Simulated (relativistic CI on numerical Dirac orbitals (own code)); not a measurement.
## Level scheme of Db⁵³⁺

These numbers are calculated, not measured: Dirac-Coulomb-Breit CI, separate exchange-only KLI orbitals for each configuration, model QED (radiative potential, 1s self-energy scaled to tabulated hydrogen-like ionisation energies), unscaled Slater integrals (own radial code, finite nucleus).

CI space (outside the closed core [Ar] 3d10 4p6 4d10): 4s²4f⁶, 4s²4f⁵5s, 4s²4f⁵5p, 4s4f⁷, 4s²4f⁵6s. Levels of other configurations are missing.

The lowest level is 4s²4f⁶ ³P0, with 45 % of that term; Hund's rules for 4s²4f⁶ give ⁷F with J = 0, of which the calculation keeps J, while another term leads.

```
No.  Configuration  Term   J  E (cm⁻¹)   %  Next component (%)  Landé g
  1         4s²4f⁶    ³P   0         0  45               38 ⁵D         
  2         4s²4f⁶    ⁵D   1    195800  54               25 ⁷F    1.492
  3         4s²4f⁶    ³H   6    271220  21               20 ³K    1.036
  4         4s²4f⁶    ⁵D   2    272022  23               21 ⁷F    1.228
  5         4s²4f⁶    ³F   3    301832  17               14 ³G    1.135
  6         4s²4f⁶    ⁵G   4    323644  15               15 ³G    1.104
  7         4s²4f⁶    ³H   5    327497  17               15 ³I    1.083
  8         4s²4f⁶    ⁷F   0    419793  55               21 ³P         
  9         4s²4f⁶    ⁷F   2    432497  28               28 ⁵D    1.266
 10         4s²4f⁶    ⁵G   6    459424  28               23 ⁵L    1.083
 11         4s²4f⁶    ⁷F   3    467219  37               19 ³G    1.182
 12         4s²4f⁶    ⁷F   1    487169  28               20 ³P    1.110
 13         4s²4f⁶    ³K   7    488028  29               28 ⁵L    1.037
 14         4s²4f⁶    ⁷F   4    489821  32               22 ³H    1.137
 15         4s²4f⁶    ⁷F   5    496443  24               21 ³I    1.107
 16         4s²4f⁶    ³M  10    507090  33               23 ¹N    1.033
 17         4s²4f⁶    ³I   5    511614  20               18 ³H    1.020
 18         4s²4f⁶    ⁵D   2    517446  25               22 ³F    1.070
 19         4s²4f⁶    ³K   8    518777  25               24 ¹L    1.026
 20         4s²4f⁶    ³F   3    531037  22               16 ⁵H    1.029
 21         4s²4f⁶    ⁵H   4    533218  20               15 ³F    1.006
 22         4s²4f⁶    ⁵G   2    538749  26               18 ³P    1.085
 23         4s²4f⁶    ³M   9    540958  29               20 ³L    1.037
 24         4s²4f⁶    ³H   6    545478  20               18 ¹I    1.046
 25         4s²4f⁶    ³G   4    549645  24               17 ¹G    1.040
 26         4s²4f⁶    ³H   5    555866  27               18 ⁵H    1.066
 27         4s²4f⁶    ⁵G   3    557925  20               18 ⁵H    1.006
 28         4s²4f⁶    ³I   6    560135  30               22 ³H    1.050
 29         4s²4f⁶    ³K   7    565330  27               20 ³L    1.021
 30         4s²4f⁶    ³L   8    568863  29               21 ³M    1.025
 31         4s²4f⁶    ⁵I   6    568961  19               17 ³I    1.061
 32         4s²4f⁶    ³H   4    582994  26               19 ³G    0.959
 33         4s²4f⁶    ³I   7    600681  23               15 ³K    1.082
 34         4s²4f⁶    ³H   5    604378  27               19 ³I    1.021
 35         4s²4f⁶    ⁵G   2    608993  27               21 ³F    0.928
 36         4s²4f⁶    ⁵D   0    609860  55               32 ³P         
 37         4s²4f⁶    ³F   3    613391  24               16 ³G    1.080
 38         4s²4f⁶    ³K   8    626911  38               22 ⁵I    1.091
 39         4s²4f⁶    ³F   4    629737  29               17 ³G    1.178
 40         4s²4f⁶    ³F   4    637842  33               15 ³H    1.122
 41         4s²4f⁶    ³G   5    643075  28               16 ¹H    1.111
 42         4s²4f⁶    ³K   6    653348  24               23 ³I    1.013
 43         4s²4f⁶    ³P   1    664109  32               29 ³D    1.123
 44         4s²4f⁶    ³F   2    677486  25               19 ³D    1.005
 45         4s²4f⁶    ³F   3    682003  23               20 ⁷F    1.177
```

Energies count from the lowest computed level.

The mean weight of the leading LS term, summed over parents, in these 45 levels is 28 %, and that of the leading jj configuration (from the same eigenvectors) 91 %, so jj coupling describes them better and the LS labels are nominal.

At this charge energies of transitions that change n are usually good to better than 1 %, and those within a shell (Δn = 0) to a few per cent.

LS names give the leading component of a level, which can be under half, so a name can repeat, a term be missing and a line seem to break the LS rules.

The run behind this took 1.8 s on one thread (processor not recorded).
